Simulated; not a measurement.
C15H24N3O3V⁻, that is fac-V(acnac)3 with one electron more, relaxed as a quartet with UKS PBE-D4/def2-SVP, starting from the PBE-D4/def2-SVP geometry of the neutral triplet. Force threshold 0.03 eV/Å.

Single mean-field runs in def2-SVP are fitted with def2-universal-jkfit. The highest occupied level of the relaxed charge -1 quartet lies above zero (up to 1.35 eV). By energy differences its removal costs 0.58 eV (each at its own geometry, to the charge 0 triplet, at PBE0-D4/def2-TZVP). The relaxation made no stability test and no search for a lower SCF solution. No other spin state of charge -1 was run. The name describes the triplet; other states may take another shape.

Start:

Cartesian coordinates in Å:
```
V 0.1191 0.0418 0.2533
O -0.4425 1.7192 1.1116
C -0.0235 2.9201 0.8800
C -0.9521 4.0219 1.3345
C 1.2085 3.2256 0.2851
C 2.1993 2.2441 -0.0285
C 3.6023 2.7238 -0.3294
N 1.9292 0.9485 -0.0035
H -0.5577 5.0325 1.1194
H -1.9379 3.8995 0.8394
H -1.1344 3.9255 2.4249
H 1.4862 4.2839 0.1827
H 3.5867 3.6110 -0.9940
H 4.2112 1.9338 -0.8121
H 4.1158 3.0325 0.6060
H 2.7567 0.3546 -0.1420
O -1.6723 -0.7474 0.4520
C -2.6682 -0.7947 -0.3619
C -3.8904 -1.5215 0.1520
C -2.6702 -0.2220 -1.6503
C -1.5867 0.5015 -2.2079
C -1.7419 1.1099 -3.5854
N -0.4309 0.6765 -1.5623
H -4.7145 -1.5518 -0.5851
H -3.6129 -2.5586 0.4334
H -4.2504 -1.0297 1.0796
H -3.5812 -0.3225 -2.2559
H -2.7428 0.9208 -4.0160
H -0.9809 0.7002 -4.2839
H -1.5848 2.2089 -3.5432
H 0.2448 1.2447 -2.0906
O 0.6700 -0.7826 1.9884
C 0.8171 -2.0107 2.3178
C 0.8879 -2.2916 3.8021
C 0.9570 -3.0652 1.3872
C 1.0350 -2.8636 -0.0108
C 1.3628 -4.0422 -0.9033
N 0.8486 -1.6714 -0.5773
H 1.0715 -3.3581 4.0300
H 1.6898 -1.6753 4.2582
H -0.0624 -1.9761 4.2801
H 1.1150 -4.0814 1.7720
H 1.4721 -4.9830 -0.3325
H 2.3096 -3.8606 -1.4552
H 0.5650 -4.1845 -1.6625
H 0.9777 -1.6861 -1.5963
```

Question: Estimate the energy that the relaxation releases and the steps that it takes.

Answer: 4.4 kcal/mol, in 21 steps; 95 s on 2 threads of AMD EPYC 7R13 on a shared host and a share (18 GiB) of an NVIDIA H100 80GB HBM3. The force fell under the threshold at step 9, but the optimiser went on and released 0.012 eV more. No frequencies were taken in this run, so the end may be a saddle point.

Question: Does the start keep its bonding?

Answer: By distances, no bond broke or formed. The bond that changes most is V1–O2, from 1.97 to 2.03 Å (atoms count from 1).

Question: Predict the relaxed structure.

Answer: 
```xyz
46

V    -0.107    0.017    0.172
O    -0.671    1.802    0.970
C    -0.017    2.905    1.018
C    -0.795    4.091    1.568
C     1.324    3.090    0.617
C     2.179    2.057    0.132
C     3.642    2.388   -0.098
N     1.756    0.811   -0.077
H    -0.198    5.024    1.607
H    -1.700    4.268    0.946
H    -1.163    3.855    2.590
H     1.759    4.094    0.731
H     3.801    3.472   -0.268
H     4.042    1.836   -0.976
H     4.263    2.096    0.779
H     2.499    0.183   -0.409
O    -2.004   -0.698    0.337
C    -2.917   -0.778   -0.561
C    -4.194   -1.479   -0.121
C    -2.829   -0.274   -1.878
C    -1.714    0.442   -2.402
C    -1.844    1.056   -3.784
N    -0.591    0.634   -1.712
H    -4.964   -1.522   -0.917
H    -3.959   -2.514    0.210
H    -4.619   -0.959    0.764
H    -3.703   -0.403   -2.535
H    -2.610    0.540   -4.398
H    -0.876    1.016   -4.330
H    -2.137    2.128   -3.721
H     0.108    1.186   -2.224
O     0.362   -0.706    2.014
C     0.972   -1.791    2.324
C     1.253   -1.971    3.809
C     1.380   -2.798    1.421
C     1.140   -2.778    0.017
C     1.507   -4.008   -0.792
N     0.565   -1.747   -0.601
H     1.771   -2.923    4.042
H     1.871   -1.124    4.179
H     0.299   -1.930    4.377
H     1.882   -3.685    1.836
H     2.256   -4.641   -0.273
H     1.921   -3.723   -1.785
H     0.612   -4.643   -0.987
H     0.447   -1.896   -1.611
```
Bond lengths: 12 × C–C 1.41 to 1.52 Å; 3 × C–N 1.33 Å; 3 × C–O 1.28 Å; 3 × O–V 2.03 Å; 3 × N–V 2.04 Å; 21 × C–H 1.10 to 1.11 Å; 3 × H–N 1.03 Å.
